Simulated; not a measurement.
All-electron atom: Mo in [Kr] 4d5 6p1 (not the ground configuration). Calculated with a radial shooting solver on a logarithmic mesh with Libxc functionals: Dirac Kohn-Sham, BLYP, spin-unpolarised, spherical densities, finite nucleus; open shells are shared between the two j in proportion to 2j + 1; Fermi nuclear charge, rms radius 4.4091 fm.

X-ray form factor f0, the Fourier transform of the density (f0(0) = 42):

| sin(theta)/lambda (1/angstrom) | f0 (electrons) |
|---|---|
| 0.05 | 40.247 |
| 0.1 | 38.462 |
| 0.15 | 35.924 |
| 0.2 | 33.263 |
| 0.25 | 30.721 |
| 0.3 | 28.419 |
| 0.4 | 24.631 |
| 0.5 | 21.792 |
| 0.6 | 19.581 |
| 0.8 | 16.016 |
| 1 | 12.960 |
| 1.25 | 9.905 |
| 1.5 | 7.847 |
| 2 | 5.821 |

Run time: the calculation behind this took 0.32 s on one thread (processor not recorded).
